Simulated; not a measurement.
The numbers below are computed, except where a source is named.
Species: Au LXXIII. Configuration: [He] 2s2 2p2.75 3p0.25 (fractional occupations, a model configuration).

Code: a radial shooting solver on a logarithmic mesh with Libxc functionals. Model: scalar-relativistic Kohn-Sham, SCAN, spin-polarised, spherical densities, finite nucleus; open shells are filled with parallel spins first (spin-orbit coupling, left out, can overturn this in heavy ions); meta-GGA in the generalised Kohn-Sham scheme; Fermi nuclear charge, rms radius 5.4371 fm.

Energy parts (eV):
total: -288415.52
kinetic: 340315.00
electron-nucleus: -638489.87
Hartree: 12745.56
exchange-correlation: -2986.21

Orbitals (lengths in bohr, moments of r in powers of bohr; r(90%) holds 90 % of the orbital's charge):
| orbital | occ. | eigenvalue (eV) | r(90%) | <r^4> | <r> |
|---|---|---|---|---|---|
| 1s up | 1 | -88909.88 | 0.0308 | 4.202e-07 | 0.01684 |
| 1s down | 1 | -88830.21 | 0.0307 | 4.184e-07 | 0.01682 |
| 2s up | 1 | -21477.68 | 0.107 | 0.00005391 | 0.06903 |
| 2s down | 1 | -21352.00 | 0.107 | 0.00005449 | 0.06921 |
| 2p up | 2.75 | -19663.21 | 0.100 | 0.00004170 | 0.06180 |
| 3p up | 0.25 | -8488.045 | 0.237 | 0.001315 | 0.1599 |

The highest occupied level is 3p up at -8488.0 eV. Spin moment in Bohr magnetons: 3. The density falls to 0.001 e/bohr^3 at r = 0.42 bohr. The electron density at the nucleus is 2.244e+06 e/bohr^3 (large components only). Summed over all electrons, <r^2> = 0.03222 bohr^2, which gives a Langevin (diamagnetic) susceptibility term of -0.0255 x 10^-6 cm^3/mol.

Empty levels of this run are not shown, since the potential may be unsettled where no density lies.

Cost: the run behind this took 0.1 s (wall time) on one thread (processor not recorded).
